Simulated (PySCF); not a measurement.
Here is a job for PySCF.
```python
from pyscf import gto, scf, cc

mol = gto.Mole()
mol.atom = '''
    C    -0.982806   -0.640317    0.009182
    C     0.008928    0.456806    0.003562
    H    -0.514694   -1.629554   -0.005653
    H    -1.602347   -0.538696    0.898221
    H    -1.628027   -0.524487   -0.859623
    O     1.198543    0.474226   -0.013676
'''
mol.basis = '6-31g*'
mol.charge = 0
mol.spin = 1
mol.verbose = 4
mol.build()

mf = scf.UHF(mol)
mf.kernel()

mycc = cc.CCSD(mf)
mycc.diis_space = 3
mycc.kernel()
et = mycc.ccsd_t()
print('E(CCSD(T)) = %.10f' % (mycc.e_tot + et))
mf.analyze()
```

### Question
What SCF-reference HOMO energy does PySCF with CCSD(T)/6-31G* give?

### Answer
-9.64 eV

### Question
Give the nuclear repulsion energy at the level CCSD(T)/6-31G*.

### Answer
63.0125 Eh

### Question
Give the number of basis functions at the level CCSD(T)/6-31G*.

### Answer
48

### Question
Predict the coupled-cluster correlation energy (without the perturbative part) from CCSD(T)/6-31G*.

### Answer
-0.4373 Eh

### Question
Estimate the MP2 correlation energy that CCSD(T)/6-31G* returns for this input.

### Answer
-0.4152 Eh

These values belong to the state on which the SCF converged, which isn't shown to be the lowest.
